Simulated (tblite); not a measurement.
Parent: `[CH3:1][NH:2][SiH2:3][n:4]1[cH:5][n:6][cH:7][c:8]1[F:9]` with C1–N2–Si3–N4 -178°, N2–Si3–N4–C5 64°, C4H8FN3Si.

The geometries are computed with GFN2-xTB (gas phase). One conformer each, not checked by frequencies here.

```csv
coordinate of the parent,value
C1–N2,1.444 Å
N2–Si3,1.708 Å
Si3–N4,1.761 Å
N4–C5,1.363 Å
C5–N6,1.297 Å
N6–C7,1.365 Å
C7–C8,1.358 Å
C8–F9,1.336 Å
N4–C8,1.362 Å
C1–N2–Si3,123.7°
N2–Si3–N4,103.7°
Si3–N4–C5,128.4°
Si3–N4–C8,128.0°
C5–N4–C8,103.5°
N4–C5–N6,113.5°
C5–N6–C7,105.9°
N6–C7–C8,108.0°
C7–C8–F9,130.6°
N4–C8–C7,109.1°
N4–C8–F9,120.3°
```

Q: How does the shared frame change in `[CH3:1][NH:2][SiH2:3][n:4]1[c:5]([F:6])[cH:7][n:8][c:9]1[CH3:10]` with C1–N2–Si3–N4 175°, N2–Si3–N4–C5 123°, C5H10FN3Si? Atoms pair as C1 = C1, N2 = N2, Si3 = Si3, N4 = N4, C5 = C9, N6 = N8, C7 = C7, C8 = C5, F9 = F6 (parent first).

A: 
| parent | relative | value in the relative | change |
| --- | --- | --- | --- |
| C1–N2 | C1–N2 | 1.443 Å | -0.001 |
| N2–Si3 | N2–Si3 | 1.708 Å | 0.000 |
| Si3–N4 | Si3–N4 | 1.759 Å | -0.002 |
| N4–C5 | N4–C9 | 1.372 Å | +0.009 |
| C5–N6 | C9–N8 | 1.301 Å | +0.004 |
| N6–C7 | N8–C7 | 1.367 Å | +0.002 |
| C7–C8 | C7–C5 | 1.355 Å | -0.003 |
| C8–F9 | C5–F6 | 1.338 Å | +0.002 |
| N4–C8 | N4–C5 | 1.366 Å | +0.004 |
| C1–N2–Si3 | C1–N2–Si3 | 123.2° | -0.5 |
| N2–Si3–N4 | N2–Si3–N4 | 104.6° | +0.9 |
| Si3–N4–C5 | Si3–N4–C9 | 130.3° | +1.9 |
| Si3–N4–C8 | Si3–N4–C5 | 125.8° | -2.2 |
| C5–N4–C8 | C9–N4–C5 | 103.7° | +0.2 |
| N4–C5–N6 | N4–C9–N8 | 112.6° | -0.9 |
| C5–N6–C7 | C9–N8–C7 | 106.6° | +0.7 |
| N6–C7–C8 | N8–C7–C5 | 107.8° | -0.2 |
| C7–C8–F9 | C7–C5–F6 | 130.4° | -0.2 |
| N4–C8–C7 | N4–C5–C7 | 109.3° | +0.2 |
| N4–C8–F9 | N4–C5–F6 | 120.3° | 0.0 |

Of the parent's bonds, N4–C5 changes most (+0.009 Å). Bonds of the relative outside the shared frame: C9–C10 1.483 Å. Point group C1 → C1.

Q: How does the shared frame change in `[CH3:1][NH:2][SiH2:3][n:4]1[cH:5][n:6][cH:7][c:8]1[CH2:9][F:10]` with C1–N2–Si3–N4 -63°, N2–Si3–N4–C5 -20°, C7–C8–C9–F10 -126°, C5H10FN3Si? Atoms pair as C1 = C1, N2 = N2, Si3 = Si3, N4 = N4, C5 = C5, N6 = N6, C7 = C7, C8 = C8 (parent first).

A: 
```csv
parent,relative,value in the relative,change
C1–N2,C1–N2,1.448 Å,+0.004
N2–Si3,N2–Si3,1.714 Å,+0.006
Si3–N4,Si3–N4,1.762 Å,+0.001
N4–C5,N4–C5,1.361 Å,-0.002
C5–N6,C5–N6,1.299 Å,+0.002
N6–C7,N6–C7,1.361 Å,-0.004
C7–C8,C7–C8,1.366 Å,+0.008
N4–C8,N4–C8,1.377 Å,+0.015
C1–N2–Si3,C1–N2–Si3,124.8°,+1.1
N2–Si3–N4,N2–Si3–N4,104.4°,+0.7
Si3–N4–C5,Si3–N4–C5,127.5°,-0.9
Si3–N4–C8,Si3–N4–C8,127.5°,-0.5
C5–N4–C8,C5–N4–C8,104.8°,+1.3
N4–C5–N6,N4–C5–N6,113.4°,-0.1
C5–N6–C7,C5–N6–C7,105.4°,-0.5
N6–C7–C8,N6–C7–C8,109.8°,+1.8
N4–C8–C7,N4–C8–C7,106.7°,-2.4
```

Of the parent's bonds, N4–C8 changes most (+0.015 Å). Bonds of the relative outside the shared frame: C8–C9 1.482, C9–F10 1.383 Å. Point group C1 → C1.

Q: How does the shared frame change in `[F:1][c:2]1[cH:3][n:4][cH:5][n:6]1[SiH2:7][NH:8][SiH3:9]` with C5–N6–Si7–N8 99°, N6–Si7–N8–Si9 17°, C3H8FN3Si2? Atoms pair as N2 = N8, Si3 = Si7, N4 = N6, C5 = C5, N6 = N4, C7 = C3, C8 = C2, F9 = F1 (parent first).

A: 
```tsv
parent	relative	value in the relative	change
N2–Si3	N8–Si7	1.719 Å	+0.011
Si3–N4	Si7–N6	1.758 Å	-0.003
N4–C5	N6–C5	1.362 Å	-0.001
C5–N6	C5–N4	1.297 Å	0.000
N6–C7	N4–C3	1.366 Å	+0.001
C7–C8	C3–C2	1.358 Å	0.000
C8–F9	C2–F1	1.338 Å	+0.002
N4–C8	N6–C2	1.363 Å	+0.001
N2–Si3–N4	N8–Si7–N6	105.7°	+2.0
Si3–N4–C5	Si7–N6–C5	130.0°	+1.6
Si3–N4–C8	Si7–N6–C2	126.3°	-1.7
C5–N4–C8	C5–N6–C2	103.6°	+0.1
N4–C5–N6	N6–C5–N4	113.4°	-0.1
C5–N6–C7	C5–N4–C3	106.0°	+0.1
N6–C7–C8	N4–C3–C2	107.9°	-0.1
C7–C8–F9	C3–C2–F1	131.0°	+0.4
N4–C8–C7	N6–C2–C3	109.1°	0.0
N4–C8–F9	N6–C2–F1	119.8°	-0.5
```

Of the parent's bonds, N2–Si3 changes most (+0.011 Å). Bonds of the relative outside the shared frame: N8–Si9 1.753 Å. Point group C1 → C1.

Timing: 4 timed runs behind this (GFN2-xTB geometry optimisation; inputs of 17 to 20 atoms) needed 1 to 2 s of wall time each, on one thread of Arm Neoverse V1. The hosts were shared, so the times are rough.
